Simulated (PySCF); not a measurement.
These 3 structures share the formula C5H8BFO2. Method used: PBE0-D3(BJ)/def2-SVP geometry optimisation, gas phase in PySCF 2.14.0. Energies are electronic, without zero-point or thermal terms, for one conformer each. No frequencies were run at this level. Point groups hold within 0.08 Å.

**Question.** Rank from lowest to highest electronic energy at this level (kcal/mol).
A. `[CH2:1]=[CH:2][C@@H:3]1[CH2:4][O:5][BH:6][O:7][C@H:8]1[F:9]` with C1–C2–C3–C4 3°, C2–C3–C4–O5 -70°, C3–C4–O5–B6 -28°, C4–O5–B6–O7 -1°, O5–B6–O7–C8 0°
B. `[CH2:1]=[C:2](/[CH:3]=[CH:4]/[F:5])[CH2:6][B:7]([OH:8])[OH:9]` with C1–C2–C3–C4 -179°, C1–C2–C6–B7 109°, C2–C6–B7–O8 169°, C6–B7–O8–H -1°, C6–B7–O9–H -178°
C. `[F:1][C@@H:2]1[CH2:3][C@H:4]1[B:5]1[O:6][CH2:7][CH2:8][O:9]1` with C3–C4–B5–O6 -147°

**Answer.** B (0.0), A (1.4), C (4.0).

As drawn, the lowest has an O–H bond and a C=C bond outside aromatic rings, which the highest lacks; the highest has a three-membered ring, which the lowest lacks. Neighbours under 2.5 kcal/mol apart (C=C(/C=C/F)CB(O)O and C=C[C@@H]1COBO[C@H]1F) can change places with a better method, another conformer or zero-point energy.

```json
{"SMILES": "C=C(/C=C/F)CB(O)O", "E (Eh)": "-469.70285", "E rel (kcal/mol)": "0.0", "dipole (D)": "2.62", "point group": "C1", "A, B, C (MHz)": "1878, 1083, 808.3"}
{"SMILES": "C=C[C@@H]1COBO[C@H]1F", "E (Eh)": "-469.70068", "E rel (kcal/mol)": "1.4", "dipole (D)": "2.79", "point group": "C1", "A, B, C (MHz)": "2419, 1575, 1347"}
{"SMILES": "F[C@@H]1C[C@H]1B1OCCO1", "E (Eh)": "-469.69653", "E rel (kcal/mol)": "4.0", "dipole (D)": "3.20", "point group": "C1", "A, B, C (MHz)": "4346, 853.4, 805.0"}
```

**Question.** How do the relative energies change in single points at PBE0/pcSseg-1 (no added dispersion term) on the same geometries?

**Answer.** 
| SMILES | PBE0-D3(BJ)/def2-SVP (kcal/mol) | PBE0/pcSseg-1 (kcal/mol) | shift |
| --- | --- | --- | --- |
| C=C(/C=C/F)CB(O)O | 0.0 | 0.0 | 0.0 |
| C=C[C@@H]1COBO[C@H]1F | 1.4 | 3.1 | +1.7 |
| F[C@@H]1C[C@H]1B1OCCO1 | 4.0 | 4.9 | +0.9 |

Each column counts from its own lowest isomer. The order is unchanged; the largest shift is 1.7 kcal/mol.

**Question.** As an exercise, what shares would exp(−E/RT) give at 298.15 K from these electronic energies alone (no entropy, no degeneracies)?

**Answer.** RT = 0.592 kcal/mol: C=C(/C=C/F)CB(O)O 90.7 %, C=C[C@@H]1COBO[C@H]1F 9.2 %, F[C@@H]1C[C@H]1B1OCCO1 0.1 %.

Wall time of the runs with 17 atoms in the input: PBE0/pcSseg-1 NMR shielding (3 runs), 25 to 30 s each; PBE0-D3(BJ)/def2-SVP geometry optimisation (3 runs), 1.7 to 2.4 min each. They ran on one thread of Arm Neoverse V2. The times give a sense of scale, and aren't a controlled comparison. The hosts were shared with other jobs.
